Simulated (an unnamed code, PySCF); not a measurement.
Series CXY, Y = amino, computed as singlets and as triplets. All species are isolated molecules in the gas phase. One relaxed conformer stands for each flexible species; it need not be the lowest. Strings in code marks are SMILES.

Quantity: adiabatic spin-state energy, in eV. HF references are unrestricted for open shells and restricted for singlets.

Level 1: frozen-core CCSDT(Q)/6-31g // PBE0-D3(BJ)/def2-TZVP (unnamed code)
Level 2: LDA/cc-pVTZ // PBE0-D3(BJ)/def2-TZVP (unnamed code)
Level 3: B3LYP/6-31G* // PBE0-D3(BJ)/def2-TZVP (PySCF)
Level 4: HF/3-21G // PBE0-D3(BJ)/def2-TZVP (PySCF)

```json
[
 {"species": "`N[C]N`: multiplicity 3 minus multiplicity 1", "level 1": "2.22", "level 2": "2.49", "level 3": "2.25", "level 4": "1.75"},
 {"species": "`[CH]N`: multiplicity 3 minus multiplicity 1", "level 1": "…", "level 2": "…", "level 3": "1.36", "level 4": "…"},
 {"species": "`N[C][AlH2]`: multiplicity 3 minus multiplicity 1", "level 1": "0.90", "level 2": "0.98", "level 3": "0.82", "level 4": "…"},
 {"species": "`N[C]S`: multiplicity 3 minus multiplicity 1", "level 1": "1.51", "level 2": "1.92", "level 3": "1.71", "level 4": "…"},
 {"species": "`B[C]N`: multiplicity 3 minus multiplicity 1", "level 1": "1.42", "level 2": "1.73", "level 3": "1.42", "level 4": "0.84"}
]
```

Question: Complete the blanks.

Answer: 
- `[CH]N`: multiplicity 3 minus multiplicity 1, level 1: 1.15
- `[CH]N`: multiplicity 3 minus multiplicity 1, level 2: 1.52
- `[CH]N`: multiplicity 3 minus multiplicity 1, level 4: 0.53
- `N[C][AlH2]`: multiplicity 3 minus multiplicity 1, level 4: 0.242
- `N[C]S`: multiplicity 3 minus multiplicity 1, level 4: 0.89
